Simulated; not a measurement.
Results of a calculation; reference values are marked as such.
Ionisation ladder of plutonium, from Pu22+ to Pu43+. Each ion is in the ground configuration listed by NIST, and IE = E(next ion) - E(this ion). Level of theory: scalar-relativistic Kohn-Sham, BLYP, spin-polarised, spherical densities, finite nucleus; open shells are filled with parallel spins first (spin-orbit coupling, left out, can overturn this in heavy ions); Fermi nuclear charge, rms radius 5.8948 fm (a radial shooting solver on a logarithmic mesh with Libxc functionals).

species           configuration  IE, Delta-SCF (eV)  <r> HOMO (bohr)  IE, NIST (eV)    kind  error (eV)
Pu22+             [Xe] 4f14 5d4              571.84            0.747            575  theory        -3.2
Pu23+             [Xe] 4f14 5d3              601.86            0.740            605  theory        -3.1
Pu24+             [Xe] 4f14 5d2              632.13            0.733            637  theory        -4.9
Pu25+             [Xe] 4f14 5d1              662.58            0.727            668  theory        -5.4
Pu26+                 [Xe] 4f14              829.47            0.662            820  theory        +9.5
Pu27+    [Kr] 4d10 4f14 5s2 5p5              862.73            0.657            850  theory       +12.7
Pu28+    [Kr] 4d10 4f14 5s2 5p4              896.03            0.653            890  theory        +6.0
Pu29+    [Kr] 4d10 4f14 5s2 5p3              937.42            0.648            930  theory        +7.4
Pu30+    [Kr] 4d10 4f14 5s2 5p2              971.84            0.644           1030  theory       -58.2
Pu31+    [Kr] 4d10 4f14 5s2 5p1              1006.1            0.640           1070  theory       -63.9
Pu32+        [Kr] 4d10 4f14 5s2              1177.8            0.587           1180  theory        -2.2
Pu33+        [Kr] 4d10 4f14 5s1              1218.6            0.584           1220  theory        -1.4
Pu34+            [Kr] 4d10 4f14              1440.3            0.325           1340  theory      +100.3
Pu35+            [Kr] 4d10 4f13              1506.1            0.322           1420  theory       +86.1
Pu36+            [Kr] 4d10 4f12              1572.8            0.318           1500  theory       +72.8
Pu37+            [Kr] 4d10 4f11              1640.5            0.315           1580  theory       +60.5
Pu38+            [Kr] 4d10 4f10              1709.2            0.312           1660  theory       +49.2
Pu39+             [Kr] 4d10 4f9              1778.8            0.309           1740  theory       +38.8
Pu40+             [Kr] 4d10 4f8              1849.3            0.306           1820  theory       +29.3
Pu41+             [Kr] 4d10 4f7              1938.2            0.303           1890  theory       +48.2
Pu42+             [Kr] 4d10 4f6              2011.7            0.300           1990  theory       +21.7
Pu43+             [Kr] 4d10 4f5              2086.0            0.297           2070  theory       +16.0

Reference values: NIST Atomic Spectra Database (exp. = measured, semi-emp. = semi-empirical, theory = theoretical value adopted there). The ionisation energy per charge of the ion left behind rises most, in proportion, at Pu26+ ([Xe] 4f14), from 25.484 to 30.721 eV. Open shells are spherical and high-spin; term and fine-structure splittings are not resolved. Spin-orbit splitting is averaged out at the scalar-relativistic level.

Cost: 23 timed runs behind this took 0.22 to 0.3 s of wall time each (median 0.25 s), on one thread (processor not recorded).
